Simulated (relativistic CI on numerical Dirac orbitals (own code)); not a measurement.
# Bh68+: q coefficients and field-shift factors

Method of calculation: Dirac-Coulomb-Breit CI, KLI orbitals optimised for each configuration, derivatives by finite differences, unscaled Slater integrals, QED left out (own radial code, finite nucleus).

Configuration list (outside the closed core [Ar] 3d10): 4s²4p⁶4d³, 4s²4p⁶4d²4f, 4s²4p⁵4d⁴, 4s²4p⁶4d4f², 4s4p⁶4d⁴, 4p⁶4d⁵, 4s²4p⁶4d4f5s, 4s²4p⁶4d²5s. Levels of other configurations are missing.

With x = (α/α₀)² − 1 an excitation energy changes as ω = ω₀ + qx; K = 2q/ω₀ is the relative enhancement. Terms are leading LS components, so labels can repeat. The field-shift factor is F = δν/δ⟨r²⟩ for the transition from the lowest level.

Lowest level 4s²4p⁶4d³ ²D3/2.

| Level | ω₀ (cm⁻¹) | q (cm⁻¹) | K | F (GHz/fm²) |
| --- | --- | --- | --- | --- |
| 4s²4p⁶4d³ ⁴F5/2 | 976022 | 1.074e+06 | 2.2 | 214 |
| 4s²4p⁶4d³ ⁴P3/2 | 1004427 | 1.073e+06 | 2.14 | 213 |
| 4s²4p⁶4d³ ²H9/2 | 1034256 | 1.068e+06 | 2.06 | 219 |
| 4s²4p⁶4d³ ⁴P1/2 | 1035236 | 1.074e+06 | 2.07 | 211 |
| 4s²4p⁶4d³ ²G7/2 | 1037212 | 1.073e+06 | 2.07 | 215 |
| 4s²4p⁶4d³ ²D5/2 | 1169600 | 1.084e+06 | 1.85 | 217 |
| 4s²4p⁶4d³ ⁴F7/2 | 1998237 | 2.148e+06 | 2.15 | 430 |
| 4s²4p⁶4d³ ⁴F9/2 | 2029946 | 2.147e+06 | 2.12 | 433 |
| 4s²4p⁶4d³ ⁴P3/2 | 2049455 | 2.152e+06 | 2.1 | 426 |
| 4s²4p⁶4d³ ²P1/2 | 2067121 | 2.152e+06 | 2.08 | 427 |
| 4s²4p⁶4d³ ⁴P5/2 | 2067821 | 2.149e+06 | 2.08 | 422 |
| 4s²4p⁶4d³ ²H11/2 | 2082639 | 2.144e+06 | 2.06 | 438 |
| 4s²4p⁶4d³ ²F7/2 | 2125257 | 2.147e+06 | 2.02 | 429 |
| 4s²4p⁶4d³ ²F5/2 | 2128184 | 2.155e+06 | 2.03 | 425 |
| 4s²4p⁶4d³ ²D3/2 | 2236209 | 2.157e+06 | 1.93 | 434 |
| 4s²4p⁵4d⁴ ²P°3/2 | 2372359 | 229700 | 0.194 | 272 |
| 4s²4p⁶4d³ ²G9/2 | 3051832 | 3.226e+06 | 2.11 | 645 |
| 4s²4p⁶4d³ ²P3/2 | 3119885 | 3.229e+06 | 2.07 | 641 |
| 4s²4p⁶4d³ ²D5/2 | 3171522 | 3.227e+06 | 2.03 | 646 |
| 4s²4p⁵4d⁴ ⁴D°5/2 | 3300630 | 1.3e+06 | 0.788 | 484 |
| 4s²4p⁵4d⁴ ⁴P°1/2 | 3349368 | 1.301e+06 | 0.777 | 477 |
| 4s²4p⁵4d⁴ ²D°3/2 | 3356831 | 1.297e+06 | 0.773 | 484 |
| 4s²4p⁵4d⁴ ²F°7/2 | 3359386 | 1.297e+06 | 0.772 | 486 |

At this charge energies of transitions that change n are usually good to better than 1 %, and those within a shell (Δn = 0) to a few per cent.
